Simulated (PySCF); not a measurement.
## A series of derivatives of [PH2][GeH3]

Parent skeleton `[PH2:1][GeH3:2]`; one hydrogen on atom 2 is replaced by X. Hydrogens on one atom are averaged.

Method: coordinates at the PBE0-D3(BJ)/def2-SVP level, GIAO PBE0/pcSseg-1 shieldings, in PySCF 2.14 (one averaged value for each set of equivalent atoms, gas phase, one conformer, relativity neglected).

Scale: 31P (σ = 310.13 ppm) against H3PO4; 73Ge (σ = 1330.28 ppm) vs GeMe4; 1H (σ = 31.27 ppm) vs TMS (reference shieldings calculated alike).

Parent (X = H): P1 -294.7, Ge2 -250.8, H(P1) 1.72, H(Ge2) 4.07 ppm. Effects are Δδ = δ(X) − δ(H), positive for deshielding.

**Question.** Give Δδ (ppm) for X = F, ethynyl, cBu, N=CH2, OCH3.

**Answer.** 
```
      X                SMILES     P1     Ge2  H(P1)  H(Ge2)
      F        [F][GeH2][PH2]  +23.1  +306.5  +0.12   +1.91
ethynyl      C#[C][GeH2][PH2]  +25.8   +42.8  +0.26   +0.43
    cBu  [PH2][GeH2][CH]1CCC1   +2.0  +119.4  -0.28   +0.02
  N=CH2      C=[N][GeH2][PH2]  +23.8  +199.4  +0.14   +1.00
   OCH3       C[O][GeH2][PH2]   +9.8  +259.4  -0.06   +1.33
```

**Question.** Which position responds most, and to which substituents?

**Answer.** Ge2: from +42.8 ppm with ethynyl to +306.5 ppm with F.

Experimental scales use liquid or dissolved standards, which lie at an offset from isolated H3PO4.

Cost: 6 timed runs behind this (PBE0/pcSseg-1 NMR shielding; inputs of 7 to 17 atoms) took 5.8 to 28 s of wall time each (median 10 s), on one thread of Arm Neoverse V2 (where recorded). Some hosts were shared with other jobs.
